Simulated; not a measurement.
Isomers of C6H16MnN6 (doublet), relaxed with PBE-D4/def2-SVP; total energies from the program at RPA@PBE/def2-TZVP.

| isomer | description | energy (Eh) |
| --- | --- | --- |
| A | cis-Mn(CN)2(en)2 (C₆H₁₆MnN₆) | -1717.22324 |
| B | trans-Mn(CN)2(en)2 (C₆H₁₆MnN₆) | -1717.23960 |

Correlated methods freeze 17 core orbitals; core or outer-core shells of Mn are correlated, in sets that lack core-valence functions.

Work out the relative energies (1 Eh = 2625.5 kJ/mol) and the Boltzmann populations at 1200 K from electronic energies alone (R = 8.314 J/mol/K).

ΔE: A 43.0, B 0.0 kJ/mol. RT = 9.98 kJ/mol. Factors exp(−ΔE/RT): A 0.0135, B 1; sum 1.014. Populations: A 1.3 %, B 98.7 %. Zero-point energy, vibrational entropy and symmetry numbers are left out and can shift these; an error of 4 kJ/mol changes a ratio by a factor of 1.5. Over the other density-functional and correlated levels in def2 sets, the gap between B and A ranges from 32 to 46 kJ/mol.

Of two timed runs behind this (inputs of 29 atoms), the shorter took 8 s of wall time and the longer 11 s, on one NVIDIA H100 GPU, with 2 threads of AMD EPYC 7R13. The hosts and some GPUs were shared, so the times are rough. The program was a development build.
